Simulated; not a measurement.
Values are calculated unless marked as measured or tabulated.
Coherent X-ray form factor from a spherical all-electron density. Level of theory: Dirac Kohn-Sham, exchange-only LDA, spin-unpolarised, spherical densities, finite nucleus; Fermi nuclear charge, rms radius of each element as measured or else 0.836 A^(1/3) + 0.57 fm (a radial shooting solver on a logarithmic mesh with Libxc functionals).

| sin(theta)/lambda (1/angstrom) | f0 (electrons) |
|---|---|
| 0.05 | 81.174 |
| 0.1 | 78.875 |
| 0.15 | 75.548 |
| 0.2 | 71.700 |
| 0.25 | 67.734 |
| 0.3 | 63.891 |
| 0.4 | 56.929 |
| 0.5 | 50.989 |
| 0.6 | 45.950 |
| 0.8 | 37.974 |
| 1 | 31.853 |
| 1.25 | 25.814 |
| 1.5 | 21.272 |
| 2 | 15.943 |

The species is in the configuration that NIST lists as its ground one. Which atom or ion scatters so?

Answer. The astatine ion At3+, [Hg] 6p2. Extrapolating in s^2 from the first two rows gives f0(0) = 81.9, near the electron count 82; among species with that count, the fall with angle is slower the higher Z, and the table is that of Z = 85; from so few rows the species is fixed only to a neighbour or two.

The run behind this took 0.24 s (wall time) on one thread (processor not recorded).
